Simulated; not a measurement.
Question: The mean radii <r> (bohr) of the occupied orbitals of an atom or ion are listed with their occupations. All-electron calculation, scalar-relativistic Kohn-Sham, PBE, spin-polarised, spherical densities, finite nucleus; Fermi nuclear charge, rms radius of each element as measured or else 0.836 A^(1/3) + 0.57 fm. Program: a radial shooting solver on a logarithmic mesh with Libxc functionals.

| orbital | occ. | <r> |
|---|---|---|
| 1s down | 1 | 0.01410 |
| 1s up | 1 | 0.01410 |
| 2s up | 1 | 0.05924 |
| 2s down | 1 | 0.05924 |
| 2p up | 3 | 0.05487 |
| 2p down | 3 | 0.05487 |
| 3s up | 1 | 0.1520 |
| 3s down | 1 | 0.1519 |
| 3p up | 3 | 0.1553 |
| 3p down | 3 | 0.1553 |
| 3d up | 5 | 0.1410 |
| 3d down | 5 | 0.1409 |
| 4s up | 1 | 0.3135 |
| 4s down | 1 | 0.3136 |
| 4p up | 3 | 0.3300 |
| 4p down | 3 | 0.3301 |
| 4d up | 5 | 0.3313 |
| 4d down | 5 | 0.3314 |
| 4f up | 1 | 0.3078 |

Name the element and its charge. Open shells, if any, are filled with parallel spins first.

Answer: Z = 90, thorium, charge +43: Th43+ in [Kr] 4d10 4f1. The 1s radius gives Z: for a bare nucleus <r> = (2 gamma + 1)/(2Z) with gamma = sqrt(1 - (Z/c)^2), 0.01393 bohr for Z = 90, and screening makes it slightly larger (0.01410 here). The occupations add up to 47, and the charge is Z minus that.

Cost: the run behind this needed 0.21 s of wall time on one thread (processor not recorded).
